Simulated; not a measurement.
**Nudged elastic band run: C4H14N2Si**

Input file:

```yaml
crystal:
  periodic: [false, false, false]
  atoms:
    - { symbol: Si, position_ang: [0.208327, 0.718064, 0.830177] }
    - { symbol: H, position_ang: [0.451813, 1.722622, 1.916367] }
    - { symbol: "N", position_ang: [1.790414, 0.05061, 0.494096] }
    - { symbol: C, position_ang: [1.959229, -1.216074, -0.204539] }
    - { symbol: H, position_ang: [1.044835, -1.826253, -0.113104] }
    - { symbol: H, position_ang: [2.180459, -1.087474, -1.286754] }
    - { symbol: H, position_ang: [2.796921, -1.793989, 0.236551] }
    - { symbol: C, position_ang: [2.989073, 0.877608, 0.48601] }
    - { symbol: H, position_ang: [3.297082, 1.182969, -0.53811] }
    - { symbol: H, position_ang: [2.82473, 1.792415, 1.080526] }
    - { symbol: H, position_ang: [3.841823, 0.329773, 0.936802] }
    - { symbol: "N", position_ang: [-0.758596, 1.57874, -0.347087] }
    - { symbol: C, position_ang: [-1.544818, 0.882481, -1.355981] }
    - { symbol: H, position_ang: [-1.755862, -0.150224, -1.029675] }
    - { symbol: H, position_ang: [-2.517129, 1.393448, -1.511648] }
    - { symbol: H, position_ang: [-1.035508, 0.834308, -2.343358] }
    - { symbol: C, position_ang: [-0.509886, 2.976282, -0.672845] }
    - { symbol: H, position_ang: [0.087684, 3.104194, -1.601795] }
    - { symbol: H, position_ang: [-1.467148, 3.51689, -0.819949] }
    - { symbol: H, position_ang: [0.031589, 3.46958, 0.151912] }
    - { symbol: H, position_ang: [-0.627031, -0.47227, 1.195502] }
basis:
  gaussian: { orbitals: "6-31G*" }
hamiltonian:
  xc: pbe
neb:
  order_check: false
  images: 5
  f_tol: 0.03
  max_iterations: 60
  final_atoms:
    - { symbol: Si, position_ang: [-0.18258588, 1.13306095, 1.28073591] }
    - { symbol: H, position_ang: [1.95500187, -0.26177858, 1.83257652] }
    - { symbol: "N", position_ang: [1.72277536, 0.08180962, 0.89029909] }
    - { symbol: C, position_ang: [1.65775268, -1.06686786, -0.0371313] }
    - { symbol: H, position_ang: [0.92471613, -1.79261462, 0.34405982] }
    - { symbol: H, position_ang: [1.31095319, -0.70084171, -1.01602245] }
    - { symbol: H, position_ang: [2.64223128, -1.55911391, -0.16505536] }
    - { symbol: C, position_ang: [2.7463351, 1.06850475, 0.48631109] }
    - { symbol: H, position_ang: [2.44014704, 1.50656779, -0.47705242] }
    - { symbol: H, position_ang: [2.7804625, 1.87216811, 1.23765029] }
    - { symbol: H, position_ang: [3.74658727, 0.60889882, 0.37559455] }
    - { symbol: "N", position_ang: [-0.61732382, 1.61397838, -0.37449233] }
    - { symbol: C, position_ang: [-1.21041803, 0.79444659, -1.42118866] }
    - { symbol: H, position_ang: [-1.39508516, -0.22364575, -1.04612042] }
    - { symbol: H, position_ang: [-2.1796567, 1.21842149, -1.7640354] }
    - { symbol: H, position_ang: [-0.55968621, 0.72565251, -2.32299629] }
    - { symbol: C, position_ang: [-0.4493206, 2.99893577, -0.7954133] }
    - { symbol: H, position_ang: [0.25515546, 3.09639585, -1.65173097] }
    - { symbol: H, position_ang: [-1.41426536, 3.4447867, -1.12069653] }
    - { symbol: H, position_ang: [-0.05893393, 3.60120527, 0.04216221] }
    - { symbol: H, position_ang: [-0.8268412, -0.27627016, 1.20564398] }
  initial_path:
    images:
      - { positions_ang: [[0.208327, 0.718064, 0.830177], [0.451813, 1.722622, 1.916367], [1.790414, 0.05061, 0.494096], [1.959229, -1.216074, -0.204539], [1.044835, -1.826253, -0.113104], [2.180459, -1.087474, -1.286754], [2.796921, -1.793989, 0.236551], [2.989073, 0.877608, 0.48601], [3.297082, 1.182969, -0.53811], [2.82473, 1.792415, 1.080526], [3.841823, 0.329773, 0.936802], [-0.758596, 1.57874, -0.347087], [-1.544818, 0.882481, -1.355981], [-1.755862, -0.150224, -1.029675], [-2.517129, 1.393448, -1.511648], [-1.035508, 0.834308, -2.343358], [-0.509886, 2.976282, -0.672845], [0.087684, 3.104194, -1.601795], [-1.467148, 3.51689, -0.819949], [0.031589, 3.46958, 0.151912], [-0.627031, -0.47227, 1.195502]] }
      - { positions_ang: [[0.13087365, 0.48603538, 0.55794713], [0.55558326, 1.16588332, 1.76912089], [1.83227913, 0.03241311, 0.5213077], [2.16714722, -1.24396595, -0.00851308], [1.33552036, -1.87683932, -0.13858195], [2.6299555, -1.10831556, -0.91701933], [2.80046045, -1.77974541, 0.61516025], [2.87449892, 0.99989774, 0.42761182], [3.29482959, 1.16010198, -0.55315058], [2.52343786, 1.883315, 0.76282782], [3.65340443, 0.71921137, 1.0205265], [-0.78343772, 1.55399094, -0.45179], [-1.7765787, 1.07045074, -1.26498451], [-2.11162513, 0.18432271, -0.80235647], [-2.56243889, 1.75402396, -1.38730941], [-1.45965707, 0.87834229, -2.25612017], [-0.36664191, 2.90452464, -0.71011007], [0.00646038, 3.11532789, -1.67652257], [-1.1450983, 3.51630784, -0.57576065], [0.34968708, 3.17311438, -0.07663937], [-0.66065912, -0.70469704, 0.64745404]] }
      - { positions_ang: [[0.0534203, 0.25400675, 0.28571725], [0.65935352, 0.60914463, 1.62187478], [1.87414426, 0.01421622, 0.5485194], [2.37506543, -1.27185791, 0.18751284], [1.62620572, -1.92742563, -0.1640599], [3.07945201, -1.12915712, -0.54728465], [2.80399989, -1.76550181, 0.9937695], [2.75992485, 1.12218747, 0.36921364], [3.29257718, 1.13723496, -0.56819116], [2.22214571, 1.974215, 0.44512965], [3.46498587, 1.10864973, 1.10425099], [-0.80827945, 1.52924188, -0.556493], [-2.00833939, 1.25842049, -1.17398801], [-2.46738826, 0.51886943, -0.57503795], [-2.60774878, 2.11459992, -1.26297081], [-1.88380615, 0.92237658, -2.16888233], [-0.22339781, 2.83276729, -0.74737514], [-0.07476323, 3.12646177, -1.75125013], [-0.82304861, 3.51572568, -0.3315723], [0.66778516, 2.87664875, -0.30519075], [-0.69428723, -0.93712408, 0.09940608]] }
      - { positions_ang: [[-0.02403305, 0.02197813, 0.01348738], [0.76312379, 0.05240595, 1.47462867], [1.91600939, -0.00398067, 0.57573111], [2.58298365, -1.29974986, 0.38353877], [1.91689109, -1.97801195, -0.18953786], [3.52894851, -1.14999869, -0.17754998], [2.80753934, -1.75125822, 1.37237875], [2.64535077, 1.24447721, 0.31081546], [3.29032477, 1.11436794, -0.58323174], [1.92085357, 2.065115, 0.12743147], [3.2765673, 1.4980881, 1.18797549], [-0.83312117, 1.50449282, -0.661196], [-2.24010009, 1.44639023, -1.08299152], [-2.82315138, 0.85341614, -0.34771942], [-2.65305868, 2.47517587, -1.13863222], [-2.30795522, 0.96641086, -2.0816445], [-0.08015372, 2.76100993, -0.7846402], [-0.15598685, 3.13759566, -1.8259777], [-0.50099891, 3.51514353, -0.08738396], [0.98588324, 2.58018313, -0.53374212], [-0.72791535, -1.16955112, -0.44864188]] }
      - { positions_ang: [[-0.07688399, 0.39233907, 0.43590356], [1.16041648, -0.05232223, 1.59394462], [1.85159805, 0.0246161, 0.6805871], [2.27457332, -1.22212253, 0.24331541], [1.5861661, -1.91621284, -0.01167196], [2.78961674, -1.00027969, -0.4570408], [2.75243665, -1.68721012, 0.85990071], [2.67901222, 1.18581972, 0.369314], [3.00693219, 1.24510122, -0.54783863], [2.20738988, 2.00079937, 0.49750441], [3.43324063, 1.20169167, 0.91718184], [-0.76118872, 1.54098801, -0.56562811], [-1.89687273, 1.22907568, -1.1957239], [-2.34712931, 0.49439551, -0.58051975], [-2.49525802, 2.05625775, -1.34709994], [-1.72519888, 0.88615808, -2.1620951], [-0.20320935, 2.84031855, -0.78823124], [-0.01893941, 3.12386239, -1.76789546], [-0.80542106, 3.49169125, -0.43182148], [0.63761085, 2.92052384, -0.34177401], [-0.76089063, -0.8717908, 0.10278674]] }
      - { positions_ang: [[-0.12973494, 0.76270001, 0.85831973], [1.55770917, -0.1570504, 1.71326057], [1.7871867, 0.05321286, 0.78544309], [1.966163, -1.14449519, 0.10309205], [1.25544112, -1.85441373, 0.16619393], [2.05028497, -0.8505607, -0.73653163], [2.69733396, -1.62316202, 0.34742267], [2.71267366, 1.12716223, 0.42781254], [2.72353962, 1.37583451, -0.51244553], [2.49392619, 1.93648374, 0.86757735], [3.58991395, 0.90529524, 0.6463882], [-0.68925627, 1.57748319, -0.47006022], [-1.55364538, 1.01176114, -1.30845628], [-1.87110723, 0.13537488, -0.81332009], [-2.33745736, 1.63733962, -1.55556767], [-1.14244255, 0.8059053, -2.24254569], [-0.32626498, 2.91962716, -0.79182227], [0.11810803, 3.11012912, -1.70981322], [-1.10984321, 3.46823898, -0.77625901], [0.28933846, 3.26086455, -0.1498059], [-0.79386591, -0.57403048, 0.65421536]] }
      - { positions_ang: [[-0.18258588, 1.13306095, 1.28073591], [1.95500187, -0.26177858, 1.83257652], [1.72277536, 0.08180962, 0.89029909], [1.65775268, -1.06686786, -0.0371313], [0.92471613, -1.79261462, 0.34405982], [1.31095319, -0.70084171, -1.01602245], [2.64223128, -1.55911391, -0.16505536], [2.7463351, 1.06850475, 0.48631109], [2.44014704, 1.50656779, -0.47705242], [2.7804625, 1.87216811, 1.23765029], [3.74658727, 0.60889882, 0.37559455], [-0.61732382, 1.61397838, -0.37449233], [-1.21041803, 0.79444659, -1.42118866], [-1.39508516, -0.22364575, -1.04612042], [-2.1796567, 1.21842149, -1.7640354], [-0.55968621, 0.72565251, -2.32299629], [-0.4493206, 2.99893577, -0.7954133], [0.25515546, 3.09639585, -1.65173097], [-1.41426536, 3.4447867, -1.12069653], [-0.05893393, 3.60120527, 0.04216221], [-0.8268412, -0.27627016, 1.20564398]] }
```

Run as:

```bash
$ dft run input.yaml --threads 4 --pin off --max-ram 5120MiB --backend cpu --events-out ev --progress --plain --runs-dir out
```

Output, in part (warnings, iteration lines, the closing report on the highest movable image, with atoms numbered from 0):

```
NEB end point (image 0): max|allowed force component| = 2.082e-2 eV/Å (the criterion of neb.relax_end_points is 1.000e-2)
NEB end point (image 6): max|allowed force component| = 2.250e-2 eV/Å (the criterion of neb.relax_end_points is 1.000e-2)
NEB iter   1: max|band force component| = 1.176e1 eV/Å  barrier→ = 9.7221 eV  barrier← = 8.5084 eV  Δτ_max = 0.1986 Å  (216 SCF iters)
NEB iter   2: max|band force component| = 2.148e0 eV/Å  barrier→ = 3.4272 eV  barrier← = 2.2135 eV  Δτ_max = 0.2000 Å  (176 SCF iters)
NEB iter   3: max|band force component| = 1.298e0 eV/Å  barrier→ = 2.9961 eV  barrier← = 1.7824 eV  Δτ_max = 0.1984 Å  (160 SCF iters)
NEB iter   4: max|band force component| = 1.232e0 eV/Å  barrier→ = 2.7088 eV  barrier← = 1.4951 eV  Δτ_max = 0.1975 Å  (153 SCF iters)
NEB iter   5: max|band force component| = 1.271e0 eV/Å  barrier→ = 2.5184 eV  barrier← = 1.3046 eV  Δτ_max = 0.1979 Å  (152 SCF iters)
NEB iter   6: max|band force component| = 9.445e-1 eV/Å  barrier→ = 2.7559 eV  barrier← = 1.5422 eV  Δτ_max = 0.1991 Å  (150 SCF iters)
NEB iter   7: max|band force component| = 7.577e-1 eV/Å  barrier→ = 2.8002 eV  barrier← = 1.5864 eV  Δτ_max = 0.2000 Å  (147 SCF iters)
NEB iter   8: max|band force component| = 5.379e-1 eV/Å  barrier→ = 2.8209 eV  barrier← = 1.6072 eV  Δτ_max = 0.2000 Å  (150 SCF iters)
NEB iter   9: max|band force component| = 7.727e-1 eV/Å  barrier→ = 2.7938 eV  barrier← = 1.5800 eV  Δτ_max = 0.1003 Å  (152 SCF iters)
NEB iter  10: max|band force component| = 6.638e-1 eV/Å  barrier→ = 2.6735 eV  barrier← = 1.4597 eV  Δτ_max = 0.0991 Å  (157 SCF iters)
NEB iter  11: max|band force component| = 8.780e-1 eV/Å  barrier→ = 2.5228 eV  barrier← = 1.3090 eV  Δτ_max = 0.0986 Å  (154 SCF iters)
NEB iter  12: max|band force component| = 1.267e0 eV/Å  barrier→ = 2.3587 eV  barrier← = 1.1449 eV  Δτ_max = 0.0497 Å  (153 SCF iters)
NEB iter  13: max|band force component| = 5.132e-1 eV/Å  barrier→ = 2.2179 eV  barrier← = 1.0042 eV  Δτ_max = 0.0987 Å  (154 SCF iters)
NEB iter  14: max|band force component| = 7.090e-1 eV/Å  barrier→ = 2.0993 eV  barrier← = 0.8855 eV  Δτ_max = 0.0492 Å  (153 SCF iters)
NEB iter  15: max|band force component| = 6.365e-1 eV/Å  barrier→ = 2.1020 eV  barrier← = 0.8883 eV  CI = image 3  Δτ_max = 0.0985 Å  (157 SCF iters)
NEB iter  16: max|band force component| = 6.111e-1 eV/Å  barrier→ = 2.0741 eV  barrier← = 0.8604 eV  CI = image 3  Δτ_max = 0.1960 Å  (154 SCF iters)
NEB iter  17: max|band force component| = 6.008e-1 eV/Å  barrier→ = 2.0348 eV  barrier← = 0.8210 eV  CI = image 3  Δτ_max = 0.1986 Å  (148 SCF iters)
NEB iter  18: max|band force component| = 6.464e-1 eV/Å  barrier→ = 2.0313 eV  barrier← = 0.8176 eV  CI = image 3  Δτ_max = 0.2000 Å  (148 SCF iters)
NEB iter  19: max|band force component| = 7.640e-1 eV/Å  barrier→ = 2.0876 eV  barrier← = 0.8738 eV  CI = image 3  Δτ_max = 0.1985 Å  (147 SCF iters)
NEB iter  20: max|band force component| = 7.973e-1 eV/Å  barrier→ = 2.2294 eV  barrier← = 1.0156 eV  CI = image 3  Δτ_max = 0.1979 Å  (148 SCF iters)
NEB iter  21: max|band force component| = 7.249e-1 eV/Å  barrier→ = 2.4514 eV  barrier← = 1.2377 eV  CI = image 3  Δτ_max = 0.2000 Å  (149 SCF iters)
NEB iter  22: max|band force component| = 1.039e0 eV/Å  barrier→ = 2.7203 eV  barrier← = 1.5065 eV  CI = image 3  Δτ_max = 0.1003 Å  (151 SCF iters)
NEB iter  23: max|band force component| = 6.435e-1 eV/Å  barrier→ = 2.6535 eV  barrier← = 1.4398 eV  CI = image 3  Δτ_max = 0.2000 Å  (151 SCF iters)
NEB iter  24: max|band force component| = 4.186e-1 eV/Å  barrier→ = 2.6047 eV  barrier← = 1.3909 eV  CI = image 3  Δτ_max = 0.2000 Å  (150 SCF iters)
NEB iter  25: max|band force component| = 4.739e-1 eV/Å  barrier→ = 2.5716 eV  barrier← = 1.3579 eV  CI = image 3  Δτ_max = 0.1002 Å  (150 SCF iters)
NEB iter  26: max|band force component| = 1.220e-1 eV/Å  barrier→ = 2.5612 eV  barrier← = 1.3475 eV  CI = image 3  Δτ_max = 0.1367 Å  (155 SCF iters)
NEB iter  27: max|band force component| = 7.715e-2 eV/Å  barrier→ = 2.5526 eV  barrier← = 1.3388 eV  CI = image 3  Δτ_max = 0.0908 Å  (154 SCF iters)
NEB iter  28: max|band force component| = 7.353e-2 eV/Å  barrier→ = 2.5519 eV  barrier← = 1.3382 eV  CI = image 3  Δτ_max = 0.1303 Å  (155 SCF iters)
NEB iter  29: max|band force component| = 1.123e-1 eV/Å  barrier→ = 2.5482 eV  barrier← = 1.3344 eV  CI = image 3  Δτ_max = 0.0654 Å  (155 SCF iters)
NEB iter  30: max|band force component| = 7.394e-2 eV/Å  barrier→ = 2.5446 eV  barrier← = 1.3308 eV  CI = image 3  Δτ_max = 0.0655 Å  (155 SCF iters)
NEB iter  31: max|band force component| = 6.976e-2 eV/Å  barrier→ = 2.5426 eV  barrier← = 1.3288 eV  CI = image 3  Δτ_max = 0.0656 Å  (156 SCF iters)
NEB iter  32: max|band force component| = 4.731e-2 eV/Å  barrier→ = 2.5416 eV  barrier← = 1.3279 eV  CI = image 3  Δτ_max = 0.0655 Å  (155 SCF iters)
NEB iter  33: max|band force component| = 5.842e-2 eV/Å  barrier→ = 2.5415 eV  barrier← = 1.3277 eV  CI = image 3  Δτ_max = 0.0327 Å  (157 SCF iters)
NEB iter  34: max|band force component| = 1.991e-2 eV/Å  barrier→ = 2.5414 eV  barrier← = 1.3277 eV  CI = image 3  Δτ_max = 0.0000 Å  (404 SCF iters)
Total energy: -15217.44626281 eV, -559.2308354028 hartree
Atom 0 at    -0.023717     0.670948     0.910595 Å, force     0.003836     0.002124    -0.000014 eV/Å
Atom 1 at     1.336312     0.466259     1.815963 Å, force     0.001023    -0.003736    -0.004992 eV/Å
Atom 2 at     1.776319    -0.001758     0.535003 Å, force    -0.011303     0.002836     0.006879 eV/Å
Atom 3 at     2.083471    -1.380592     0.166043 Å, force     0.003541    -0.003318    -0.000784 eV/Å
Atom 4 at     1.376528    -2.062265     0.664754 Å, force    -0.000273     0.000783    -0.000175 eV/Å
Atom 5 at     1.994327    -1.529447    -0.930785 Å, force     0.000029     0.001368     0.000698 eV/Å
Atom 6 at     3.111630    -1.657396     0.468899 Å, force    -0.000681     0.000032    -0.000634 eV/Å
Atom 7 at     2.748661     0.984419     0.081069 Å, force     0.004612     0.003033    -0.001428 eV/Å
Atom 8 at     2.721764     1.110788    -1.019584 Å, force     0.000225    -0.000642     0.000570 eV/Å
Atom 9 at     2.501056     1.962651     0.537651 Å, force    -0.000305    -0.001066    -0.000067 eV/Å
Atom 10 at     3.778780     0.704402     0.375681 Å, force    -0.000719    -0.000555     0.000073 eV/Å
Atom 11 at    -0.762727     1.653694    -0.337000 Å, force     0.000378    -0.001825     0.000601 eV/Å
Atom 12 at    -1.463813     1.119511    -1.497705 Å, force    -0.000719     0.000034     0.001091 eV/Å
Atom 13 at    -1.646367     0.040998    -1.369113 Å, force     0.000430    -0.000318    -0.000494 eV/Å
Atom 14 at    -2.443525     1.623155    -1.633267 Å, force    -0.000483    -0.000057     0.000203 eV/Å
Atom 15 at    -0.885440     1.263192    -2.436132 Å, force     0.000335     0.000522    -0.000111 eV/Å
Atom 16 at    -0.581057     3.097727    -0.386766 Å, force    -0.000164     0.002430    -0.000798 eV/Å
Atom 17 at     0.044600     3.411797    -1.250042 Å, force    -0.000148    -0.000659    -0.000236 eV/Å
Atom 18 at    -1.557129     3.617681    -0.479850 Å, force    -0.000039    -0.000901    -0.000296 eV/Å
Atom 19 at    -0.092975     3.447984     0.538126 Å, force    -0.000277     0.000071    -0.000185 eV/Å
Atom 20 at    -0.728695    -0.660050     0.749557 Å, force     0.000700    -0.000158     0.000099 eV/Å
Dipole moment:     0.295978    -0.054246    -0.375980 e Å
```

The forces met the threshold. Neighbouring images differ by up to 2.2 eV, so the band resolves the path poorly. A vibrational analysis at the climbing image gives one clearly imaginary mode, 1317i cm⁻¹: a first-order saddle point. The orbitals stay closed-shell, which can raise the energy where a bond breaks towards radicals; this wasn't checked here.

Final band (atoms are numbered from 1 in the order of the input):

```csv
image,path coordinate (Å),energy (eV),Si1–H2 (Å),H2–N3 (Å)
0,0.00,0.00,1.50,2.57
1,1.13,0.01,1.50,2.60
2,2.27,0.31,1.49,2.37
3,3.40,2.54,1.65,1.43
4,4.68,1.26,2.54,1.03
5,5.96,1.22,2.61,1.03
6,7.25,1.21,2.61,1.03
```

Time of the run: 5.5 min on 4 threads of Arm Neoverse V2, on a shared host, peak memory 0.23 GiB.
